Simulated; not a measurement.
`[F][SnH2][F]` + `FC(F)(F)Br` → `[F][SnH2][C](F)(F)F` + `FBr`  (formal exchange of groups at the Sn–F bond)

Calculated with an electronic-structure code (gas phase, PBE0-D4/def2-TZVP geometries, no zero-point term in ΔE). CCSD(T)/CBS is the MP2 limit (def2-TZVPP, def2-QZVPP) plus CCSD(T) − MP2 in def2-TZVPP, frozen cores. DFT in def2-TZVPP. B3LYP here is the variant with VWN-RPA as its local correlation; programs differ in this. HSE06 is defined as in plane-wave codes. def2 core potentials past Kr. For Br, Sn outer-core shells are correlated without core-valence functions, which leaves a few kJ/mol of doubt a bond. Scalar relativity is left out up to krypton.

```
             level  ΔE (kJ/mol)  difference from CCSD(T)/CBS
       LDA (SPW92)        270.9                         -9.2
            PBE-D4        258.6                        -21.5
           BLYP-D4        249.7                        -30.4
         r2SCAN-D4        282.1                          2.0
            B97M-V        276.5                         -3.6
           PBE0-D4        272.9                         -7.2
          B3LYP-D4        262.6                        -17.5
        r2SCANh-D4        285.0                          4.9
        r2SCAN0-D4        289.3                          9.2
          HSE06-D4        272.9                         -7.2
          BHLYP-D4        278.3                         -1.8
      CAM-B3LYP-D4        269.2                        -10.9
           ωB97X-V        271.9                         -8.2
           ωB97M-V        271.2                         -8.9
            B2PLYP        274.7                         -5.4
               PBE        259.5                        -20.6
            revPBE        256.0                        -24.1
              BLYP        250.7                        -29.4
            r2SCAN        282.6                          2.5
              PBE0        273.9                         -6.2
             B3LYP        263.9                        -16.2
           r2SCANh        285.5                          5.4
           r2SCAN0        289.8                          9.7
             HSE06        274.0                         -6.1
             BHLYP        280.2                          0.1
         CAM-B3LYP        270.3                         -9.8
RPA@PBE/def2-TZVPP        254.7                        -25.4
       HF/def2-SVP        294.9                         14.8
      MP2/def2-SVP        303.4                         23.3
     CCSD/def2-SVP        284.6                          4.5
  CCSD(T)/def2-SVP        282.7                          2.6
     HF/def2-TZVPP        296.1                         16.0
SCS-MP2/def2-TZVPP        282.9                          2.8
   CCSD/def2-TZVPP        278.1                         -2.0
CCSD(T)/def2-TZVPP        275.9                         -4.2
     HF/def2-QZVPP        295.3                         15.2
    MP2/def2-QZVPP        295.3                         15.2
SCS-MP2/def2-QZVPP        284.9                          4.8
      HF/CBS(def2)        295.2                         15.1
     MP2/CBS(def2)        297.4                         17.3
       CCSD(T)/CBS        280.1                            0
```

Largest T1 diagnostic among the species: 0.014.

Leaving LDA and LC-ωPBE aside and taking each functional with its dispersion term where it has one, the values, not all of them listed here, spread over 39.7 kJ/mol, from BLYP-D4 to PBE-QIDH. LDA lies +11.5 kJ/mol from PBE without D4. From BLYP to BHLYP (50 % exact exchange), in def2-TZVPP and without D4, ΔE moves by +29.5 kJ/mol.

CCSD(T)/CBS has its own doubt, a few kJ/mol and more with outer-core shells, so smaller differences from it don't rank the levels.

Wall-clock times of runs on species here (2 to 8 atoms): BLYP-D4/def2-TZVPP single point (4 runs), 0.35 to 2.6 s each on 2 to 4 threads; BHLYP-D4/def2-TZVPP single point (4 runs), 0.45 to 4.8 s each on 2 to 4 threads; LC-wPBE/def2-TZVPP single point (3 runs), 0.5 to 4.6 s each on 2 to 4 threads; r2SCANh-D4/def2-TZVPP single point (4 runs), 0.85 to 6.5 s each on 2 to 4 threads; MP2/def2-QZVPP single point (2 runs), 4.3 to 5.5 s each on 2 threads, plus one NVIDIA H100 GPU for one of the runs; PBE0-D4/def2-TZVP vibrational analysis (4 runs), 7 to 55 s each on 2 to 4 threads, plus one NVIDIA H100 GPU for one of the runs. They ran on AMD EPYC 7R13 or Arm Neoverse V2 (where recorded). Some hosts and some GPUs were shared, and the program was a development build.
